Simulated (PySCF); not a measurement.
## Radial density of Es⁶²⁺ (einsteinium, charge +62)

PW91, [Kr] 4d1, 2D determinant. Calculation: PySCF 2.14, in an even-tempered Gaussian basis (17 s from 9.8 bohr⁻², ratio 2.5; 11 p from 13 bohr⁻², ratio 2.5; 8 d from 13 bohr⁻², ratio 2.5; 4 f from 52 bohr⁻², ratio 2.7; 3 g from 77 bohr⁻², ratio 2.7); the non-relativistic Hamiltonian (point nucleus).

| r (bohr) | 4πr²ρ (e/bohr) | 4πr²(ρα − ρβ) |
| --- | --- | --- |
| 0.000268 | 0.6030 | 0.0000 |
| 0.000451 | 1.645 | 0.0000 |
| 0.000759 | 4.380 | 0.0000 |
| 0.00128 | 11.18 | 0.0000 |
| 0.00215 | 26.64 | -0.0001 |
| 0.00361 | 56.46 | -0.0001 |
| 0.00608 | 98.71 | -0.0002 |
| 0.0102 | 128.1 | 0.0005 |
| 0.0172 | 121.9 | 0.0131 |
| 0.0289 | 143.7 | 0.1465 |
| 0.0486 | 181.6 | 0.9207 |
| 0.0818 | 147.7 | 2.0463 |
| 0.138 | 151.6 | 0.0769 |
| 0.231 | 51.98 | 4.0427 |
| 0.389 | 22.99 | 1.8989 |
| 0.655 | 0.1805 | 0.0195 |

A non-relativistic calculation at this Z misses sizeable relativistic shifts. Spin-orbit coupling, absent here, splits the open shell strongly.
